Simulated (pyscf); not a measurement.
PySCF, gas phase, ωB97X-D3(BJ)/def2-SVP geometries. MP2 and CC: frozen core, UHF for open shells. ΔMP2 is the change of the MP2 total energy from the triple- to the quadruple-zeta basis.

Task: •O–GaH–OH → [HO–Ga–OH]•
Surface: doublet. Broken: Ga–H. Formed: H–O. Give ΔE‡ and ΔE from CCSD(T)/def2-TZVPP + ΔMP2(QZVPP), relative to the reactant's lowest minimum found.

Result: ΔE‡ = 1.01 eV, ΔE = -1.65 eV. Zero-point energy shifts the barrier by -0.08 eV. It is a hydrogen shift, with an imaginary mode of 1428i cm⁻¹. On the reactant side the descent ends in a point that may be a rotor saddle (no frequency run), 0.05 eV over the lowest minimum found and 1.07 eV under the saddle at ωB97X-D3(BJ)/def2-TZVP. At ωB97X-D3(BJ)/def2-TZVP the barrier from the zero used here is 1.12 eV. ΔE is to a product minimum that lies slightly above the point where the descent on the product side ends, so it is not to the lowest product conformer. One saddle was located; it need not be the lowest between these sides. The CCSD(T) − MP2 part came from the unnamed code, without density fitting, on the same reference. The frozen core leaves the outer d or s,p core shells of the metals and heavy elements correlated in the MP2 and CC values, and def2-TZVPP describes them poorly, which can shift differences by a few kcal/mol. Elements up to Kr have no core potential and no relativistic terms here.
